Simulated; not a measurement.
Geometry (Å), basis def2-QZVPP:
```xyz
6

B     -0.78702    -0.07364    -0.22743
N      0.62686    -0.01379     0.05456
H     -1.46394    -0.58590     0.67349
H     -1.34792     1.02959    -0.25111
H      1.02167     0.43015     0.87978
H      1.33729    -0.40907    -0.54693
```

Output of a run of the program:

```
WARN dft: RAYON_NUM_THREADS=1 ignored (pool sized by the plan → 1); use --threads N
Functional definition: PBE0
integrals: 0.07 GiB planned
628 factors; their error is unknown
mean field: 1.17 GiB planned
mean field evaluation 1: about -2221.3622 eV, gradient 3.5e1 eV
mean field evaluation 2: about -2216.2673 eV, gradient 4.7e1 eV
mean field evaluation 4: about -2226.3831 eV, gradient 2.6e0 eV
mean field evaluation 8: about -2226.4215 eV, gradient 7.7e-2 eV
mean field evaluation 16: about -2226.4219 eV, gradient 2.6e-5 eV
mean field -2226.42190889 eV, -81.8194960289 hartree, gradient 2.6e-5 eV, S^2 2.006223; 0 other end points of the search recorded, 0 dependent functions left out
reference -2226.42194635 eV, -81.8194974055 hartree; 9, 7 occupied and 225, 227 virtual orbitals, 628 factors
Total energy: -2226.42194635 eV, -81.8194974055 hartree
```

Q: Write an input that produces this run.

A: One answer among several that fit: 
```yaml
crystal:
  periodic: [false, false, false]
  atoms:
    - {symbol: B, position_ang: [-0.78702165, -0.07364242, -0.22743034]}
    - {symbol: N, position_ang: [0.62685766, -0.01379380, 0.05455992]}
    - {symbol: H, position_ang: [-1.46393857, -0.58590109, 0.67348775]}
    - {symbol: H, position_ang: [-1.34791632, 1.02958718, -0.25110516]}
    - {symbol: H, position_ang: [1.02167315, 0.43014852, 0.87977821]}
    - {symbol: H, position_ang: [1.33728634, -0.40906593, -0.54692852]}
basis:
  gaussian:
    orbitals: def2-QZVPP.json
hamiltonian:
  xc: {name: PBE0}
magnetization: {spin_polarized: true, initial_magnetization: 2}
``` A basis named .json is the Basis Set Exchange file of that set.

Keys are those of the program.
